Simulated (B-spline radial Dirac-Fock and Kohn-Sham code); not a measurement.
## K-shell conversion coefficients of Rg against transition energy

Calculated with an atomic code on a B-spline grid, using a Dirac-Hartree-Slater potential of the neutral atom with a Latter tail (no hole, which puts coefficients of high multipoles low close above an edge), finite nucleus with surface currents. Subshells within 1 keV of threshold and pair formation are left out.

```
energy (keV)       E2      E4      M2      M3      M4     M5
         200   0.0862  0.0141    26.8    16.8    5.61   1.36
         220    0.102  0.0728    20.2    17.0    10.6   6.00
         235    0.108   0.129    16.7    16.0    12.7   9.50
         291    0.105   0.289    8.86    10.9    12.7   14.8
         318   0.0992   0.323    6.82    8.86    11.2   14.3
         500   0.0607   0.263    1.85    2.66    3.89   5.81
         516   0.0582   0.253    1.69    2.44    3.57   5.34
        1000   0.0221  0.0856   0.282   0.397   0.557  0.784
        1300   0.0145  0.0527   0.144   0.200   0.273  0.371
        1600   0.0102  0.0357  0.0852   0.118   0.159  0.210
        1770  0.00859  0.0295  0.0661  0.0920   0.122  0.160
        1780  0.00851  0.0292  0.0652  0.0907   0.121  0.158
        2000  0.00695  0.0234  0.0488  0.0681  0.0900  0.116
```

**Question.** How fast do they fall between 1770 and 2000 keV?

**Answer.** As powers of the energy: E2 E^-1.74, E4 E^-1.89, M2 E^-2.49, M3 E^-2.46, M4 E^-2.52, M5 E^-2.61.
